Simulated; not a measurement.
The numbers below are computed, except where a source is named.
Kinetic energies: the exact non-interacting value of the Kohn-Sham orbitals and orbital-free approximations, as 100 (|E| - |E exact|)/|E exact|, negative where the magnitude is too small. Species: Bi3+ [Hg]; Tc [Kr] 4d5 5s2; Ar3+ [Ne] 3s2 3p3. Code: a radial shooting solver on a logarithmic mesh with Libxc functionals. Model: non-relativistic Kohn-Sham, LDA (Slater exchange, Perdew-Wang correlation), spin-polarised, spherical densities, point nucleus. Every spin shell is full or empty, so the densities are truly spherical. Functionals are evaluated on that one density, not self-consistently.

functional          Bi3+       Tc     Ar3+
exact (hartree)  20082.3  4199.49  521.972
Thomas-Fermi       -4.56    -5.53    -7.11
TF + vW           +30.39   +38.12   +51.80
LC94               +0.03    +0.07    +0.14
revAPBEK           +0.18    +0.33    +0.60
Thakkar            -0.79    -0.52    -0.11
Pearson            -0.82    -0.96    -1.48
LKT               +15.69   +20.32   +29.44
PG1               +12.22   +16.00   +23.78
DePristo-Kress     -0.19    -0.07    +0.05

Time and hardware: 3 timed runs behind this took 0.14 to 0.41 s of wall time each, on one thread (processor not recorded).
